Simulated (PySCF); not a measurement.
MP2, SCS-MP2 and SOS-MP2 from spin components

System: CHAlClNO2 (SMILES O=C=[N][Al]([OH])[Cl]), singlet, at a GFN2-xTB geometry (such geometries of metal compounds can be far from the true shape). Level: PySCF with MP2/cc-pVDZ. Sums are taken with unrounded values, so a last digit can differ.

PySCF was given this input:
```python
from pyscf import gto, scf, mp

mol = gto.M(
    atom='''
Al   -0.094093    0.340555   -0.636259
Cl    1.803686    0.056663   -1.251897
N    -0.569814   -0.298551    0.968679
C    -0.832287   -0.743461    2.042674
O    -1.095548   -1.171580    3.082872
O    -1.212351    1.124938   -1.533830
H    -1.993847    1.533279   -1.875524
''',
    basis='cc-pvdz',
    charge=0,
    spin=0,
    verbose=4,
    max_memory=1800,
)

mf = scf.RHF(mol)
mf.kernel()

pt = mp.MP2(mf, frozen=14)
pt.kernel()
print('E(MP2) = %.10f' % pt.e_tot)
```

It gave an SCF energy of -944.255825 Eh, a same-spin correlation energy of -0.227766 Eh and an opposite-spin one of -0.595883 Eh.

Q: Work out the MP2, SCS-MP2 (6/5 and 1/3) and SOS-MP2 (1.3 and 0) correlation and total energies.

A: MP2: -0.595883 + (-0.227766) = -0.823649 Eh, total -945.079474 Eh, as the program printed. SCS-MP2: 1.2 × (-0.595883) + (-0.227766)/3 = -0.790982 Eh, total -945.046807 Eh. SOS-MP2: 1.3 × (-0.595883) = -0.774648 Eh, total -945.030474 Eh. Opposite spins carry 72 % of the MP2 correlation; same-spin pairs are already kept apart by exchange.
